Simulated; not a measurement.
Consider the cleavage of the B–Sb bond: `[BH2][Sb]([CH3])[CH3]` + NH₃ → `BN` + `[CH3][SbH][CH3]`.

Program: an electronic-structure code. Geometries: PBE0-D4/def2-TZVP. ΔE: electronic, gas phase. CCSD(T)/CBS is the MP2 limit (def2-TZVPP, def2-QZVPP) plus CCSD(T) − MP2 in def2-TZVPP, frozen cores. This one scheme is used for every species. DFT in def2-TZVPP. B3LYP here is the variant with VWN-RPA as its local correlation; programs differ in this. Elements past krypton have def2 core potentials. For Sb outer-core shells are correlated without core-valence functions, which leaves a few kJ/mol of doubt a bond.

```csv
level,ΔE (eV)
B3LYP-D4,-1.55
PBE,-1.50
```

(1) What does CCSD(T)/CBS give? (An estimate is asked.)

Largest T1 diagnostic among the species: 0.014.

Results:

(1) The calculation gave: -1.42 eV. The listed levels differ from it by -0.13, -0.08 eV.

The D4 term adds +0.05 eV with B3LYP and +0.03 eV with PBE0; it sums over pairs of atoms, weighted by their polarisabilities, and B3LYP, whose exchange is more repulsive, gets the larger term. In def2-TZVPP, CCSD(T) changes the Hartree–Fock value by +0.11 eV (the triples alone add +0.02 eV) and MP2 changes it by +0.12 eV.

CCSD(T)/CBS has its own doubt, a few kJ/mol and more with outer-core shells, so smaller differences from it don't rank the levels.

Wall-clock times of runs on species here (4 to 12 atoms): PBE0-D4/def2-TZVPP single point (4 runs), 0.46 to 3 s each; CCSD(T)/def2-TZVPP single point (4 runs), 1.6 s to 3.3 min each. They ran on 2 to 4 threads of AMD EPYC 7R13 or AMD EPYC 7R43 (where recorded). Some hosts were shared, so the times are rough. The program was a development build.
